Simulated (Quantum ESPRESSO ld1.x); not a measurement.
The numbers below are computed, except where a source is named.
Q: The table gives one normalised radial function P(r) = r R(r) of U34+ in [Kr] 4d10 4f12 (r in bohr). Level of theory: scalar-relativistic Kohn-Sham, LDA (Slater exchange, Perdew-Zunger correlation), spin-polarised, spherical densities, point nucleus; open shells are filled with parallel spins first (ld1.x of Quantum ESPRESSO 7.5).

r,P
0.0006151,0.0000
0.0008887,0.0000
0.001274,0.0000
0.001826,0.0000
0.002638,0.0000
0.003781,0.0000
0.005419,0.0000
0.00783,0.0002
0.01122,0.0006
0.01622,0.0023
0.02324,0.0080
0.03331,0.0264
0.04813,0.0828
0.06899,0.2268
0.09889,0.5382
0.1429,1.0698
0.2048,1.6346
0.2959,1.8247
0.4241,1.3665
0.6079,0.6070
0.8783,0.1202

Which n and l does it have? It may be an empty orbital.

A: n = 4, l = 3: the number of nodes gives n - l - 1 = 0, the rise at small r (about r^(l+1)) gives l, and the extent must fit the shell. The curve is that of 4f up; the table hardly tells the two spins or the two j apart. 4f up: eigenvalue -1395.0 eV, 0 radial nodes, <r> = 0.331 bohr, 90 % of the charge inside 0.503 bohr.

Time and hardware: the run behind this needed 0.77 s on one thread (processor not recorded).
